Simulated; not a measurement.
The numbers below are computed, except where a source is named.
Isoelectronic series with 49 electrons, each ion in its NIST ground configuration. Level of theory: Dirac Kohn-Sham, PBE, spin-unpolarised, spherical densities, finite nucleus; open shells fill j = l - 1/2 first; Fermi nuclear charge, rms radius of each element as measured or else 0.836 A^(1/3) + 0.57 fm (a radial shooting solver on a logarithmic mesh with Libxc functionals). Total energies (hartree) and mean radii <r> (bohr) (* marks an orbital that is empty in some or all of the ions):

\begin{tabular}{lrrrrrr}
ion & configuration & E (hartree) & 5p3/2* & 5p1/2* & 5s1/2* & 4d5/2 \\ \hline
In & [Kr] 4d10 5s2 5p1 & -5883.07948 & 3.828 & 3.636 & 2.616 & 1.190 \\
La8+ & [Kr] 4d10 5s2 5p1 & -8481.7802 & 1.567 & 1.520 & 1.419 & 0.7602 \\
Tb16+ & [Kr] 4d10 4f3 & -11634.3302 & 1.137 & 1.098 & 1.055 & 0.5892 \\
Ta24+ & [Kr] 4d10 4f3 & -15377.8634 & 0.8870 & 0.8503 & 0.8297 & 0.4758 \\
Tl32+ & [Kr] 4d10 4f3 & -19755.3357 & 0.7302 & 0.6933 & 0.6827 & 0.3997 \\
Ac40+ & [Kr] 4d10 4f3 & -24829.3202 & 0.6212 & 0.5828 & 0.5776 & 0.3449 \\
Bk48+ & [Kr] 4d10 4f3 & -30687.5462 & 0.5404 & 0.4995 & 0.4975 & 0.3033 \\
\end{tabular}

Run times: 7 timed runs behind this took 0.09 to 0.11 s of wall time each (median 0.1 s), on one thread (processor not recorded).
